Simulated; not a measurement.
A set of 12 reactions (group exchange), with CCSD(T)/CBS values in kJ/mol:

```json
{"reaction": "`CB[Si]1(N)C=N1` + `CCF` → `N[Si]1(F)C=N1` + `CBCC`", "ΔE": "-223.3"}
{"reaction": "`COC(=O)C1CC1` + CH₄ → `CC(=O)C1CC1` + CH₃OH", "ΔE": "57.1"}
{"reaction": "`[Br][Al]1[O][SiH2]1` + SiH₄ → `[SiH3][Al]1[O][SiH2]1` + HBr", "ΔE": "149.3"}
{"reaction": "`N[AsH][SiH3]` + BH₃ → `B[AsH]N` + SiH₄", "ΔE": "-1.9"}
{"reaction": "`[SeH]C1BO1` + BH₃ → `B[SeH]` + `B1CO1`", "ΔE": "-137.6"}
{"reaction": "`CCCCCC(C)C` + `OBO` → `CCB(O)O` + `CCCC(C)C`", "ΔE": "-35.8"}
{"reaction": "`N=C[SiH2]O` + BH₃ → `B[SiH2]C=N` + H₂O", "ΔE": "113.6"}
{"reaction": "`N[BH][GeH3]` + BH₃ → `B[BH][GeH3]` + NH₃", "ΔE": "131.8"}
{"reaction": "`[CH3][Al]([OH])[SeH]` + `[SnH4]` → `[SeH][SnH3]` + `[CH3][AlH][OH]`", "ΔE": "45.5"}
{"reaction": "`[OH][AlH][CH2]S` + `CO[SiH2]P` → `[OH][AlH][SiH2]P` + `COCS`", "ΔE": "145.4"}
{"reaction": "`CC(=N)CF` + `[AlH3]` → `C[C](=N)[AlH2]` + `CF`", "ΔE": "-1.4"}
{"reaction": "`[SeH][Si]([SeH])([SeH])[SeH]` + `N[SiH2]F` → `N[SiH](F)[SeH]` + `[SeH][SiH]([SeH])[SeH]`", "ΔE": "4.1"}
```

Gas-phase electronic energies from the program, PBE0-D4/def2-TZVP geometries. CCSD(T)/CBS adds triple-zeta CCSD(T) − MP2 to the extrapolated MP2 energy (def2 sets, frozen cores). This one scheme is used for every species. Functionals use def2-TZVPP. B3LYP here is the variant with VWN-RPA as its local correlation; programs differ in this. def2 core potentials past Kr. For As, Br, Ge, Se, Sn outer-core shells are correlated without core-valence functions, which leaves a few kJ/mol of doubt a bond. Scalar relativity is left out up to krypton. One conformer a species, not always the lowest.

Q: Give the mean, mean absolute and largest difference (level minus CCSD(T)/CBS, kJ/mol) for: r2SCAN-D4, B3LYP-D4, B2PLYP, r2SCAN, PBE0, B3LYP, HF/def2-TZVPP, MP2/def2-TZVPP, CCSD/def2-TZVPP, HF/def2-QZVPP, MP2/def2-QZVPP, SCS-MP2/def2-QZVPP, HF/CBS(def2), MP2/CBS(def2). (An estimate is asked.)

A: The calculation gave: 
| level | mean | mean absolute | largest |
| --- | --- | --- | --- |
| r2SCAN-D4 | -0.4 | 7.1 | 16.3 |
| B3LYP-D4 | 1.8 | 4.1 | 16.4 |
| B2PLYP | 2.0 | 3.0 | 7.5 |
| r2SCAN | -0.8 | 7.2 | 16.2 |
| PBE0 | -3.4 | 8.5 | -20.4 |
| B3LYP | -0.2 | 4.2 | 16.8 |
| HF/def2-TZVPP | 5.2 | 10.1 | 23.9 |
| MP2/def2-TZVPP | 4.6 | 6.1 | 11.0 |
| CCSD/def2-TZVPP | 1.3 | 2.5 | 8.1 |
| HF/def2-QZVPP | 5.0 | 10.6 | 24.4 |
| MP2/def2-QZVPP | 3.6 | 6.0 | -13.1 |
| SCS-MP2/def2-QZVPP | 4.1 | 5.7 | 12.4 |
| HF/CBS(def2) | 5.0 | 10.7 | 24.5 |
| MP2/CBS(def2) | 3.1 | 6.1 | -14.4 |

The largest T1 diagnostic in the set is 0.018, for `CB[Si]1(N)C=N1` (customary mark 0.02).

CCSD(T)/CBS is a level of theory with its own doubt, and the functionals carry their triple-zeta basis error, so these figures describe this set and don't rank the functionals.

Wall times of runs on species here (2 to 26 atoms): PBE0-D4/def2-TZVPP single point (44 runs), 0.2 to 12 s each on 2 to 6 threads, plus one NVIDIA H100 GPU for 4 of the runs; r2SCAN-D4/def2-TZVPP single point (44 runs), 0.45 to 12 s each on 2 to 6 threads, plus one NVIDIA H100 GPU for 4 of the runs; PBE0-D4/def2-TZVP relaxation (44 runs), 0.8 s to 2.6 min each on 2 to 6 threads, plus one NVIDIA H100 GPU for 5 of the runs; PBE0-D4/def2-TZVP vibrational analysis (37 runs), 0.8 s to 4.7 min each on 2 to 4 threads, plus one NVIDIA H100 GPU for 2 of the runs. They ran on various AMD EPYC, Arm Neoverse and Intel Xeon processors (where recorded). Some hosts and some GPUs were shared, and the program was a development build.
